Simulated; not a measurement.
Results of a calculation; reference values are marked as such.
All-electron atom: the radon ion Rn+ in [Hg] 6p4 5f1 (not the ground configuration). Code: a radial shooting solver on a logarithmic mesh with Libxc functionals. Model: Dirac Kohn-Sham, PBE, spin-unpolarised, spherical densities, point nucleus; open shells are shared between the two j in proportion to 2j + 1.

Unscreened Slater integrals over Kohn-Sham orbitals (hartree). Large and small components are both included.

\begin{tabular}{lr}
integral & value \\ \hline
F0(5f7/2,5f7/2) & 0.13512 \\
F2(5f7/2,5f7/2) & 0.059290 \\
F4(5f7/2,5f7/2) & 0.036695 \\
F6(5f7/2,5f7/2) & 0.026324 \\
F0(5f7/2,5f5/2) & 0.13682 \\
F2(5f7/2,5f5/2) & 0.059573 \\
F4(5f7/2,5f5/2) & 0.036783 \\
G2(5f7/2,5f5/2) & 0.059560 \\
G4(5f7/2,5f5/2) & 0.036778 \\
G6(5f7/2,5f5/2) & 0.026360 \\
F0(5f7/2,6p3/2) & 0.18796 \\
F2(5f7/2,6p3/2) & 0.057735 \\
G2(5f7/2,6p3/2) & 0.039932 \\
G4(5f7/2,6p3/2) & 0.026402 \\
F0(5f7/2,6p1/2) & 0.19128 \\
G4(5f7/2,6p1/2) & 0.024119 \\
F0(5f5/2,5f5/2) & 0.13862 \\
F2(5f5/2,5f5/2) & 0.059937 \\
F4(5f5/2,5f5/2) & 0.036927 \\
F0(5f5/2,6p3/2) & 0.19320 \\
F2(5f5/2,6p3/2) & 0.061148 \\
G2(5f5/2,6p3/2) & 0.043094 \\
G4(5f5/2,6p3/2) & 0.028536 \\
F0(5f5/2,6p1/2) & 0.19692 \\
G2(5f5/2,6p1/2) & 0.039798 \\
F0(6p3/2,6p3/2) & 0.38437 \\
F2(6p3/2,6p3/2) & 0.20996 \\
F0(6p3/2,6p1/2) & 0.40497 \\
G2(6p3/2,6p1/2) & 0.21267 \\
F0(6p1/2,6p1/2) & 0.43081 \\
\end{tabular}

Run time: the run behind this took 0.28 s on one thread (processor not recorded).
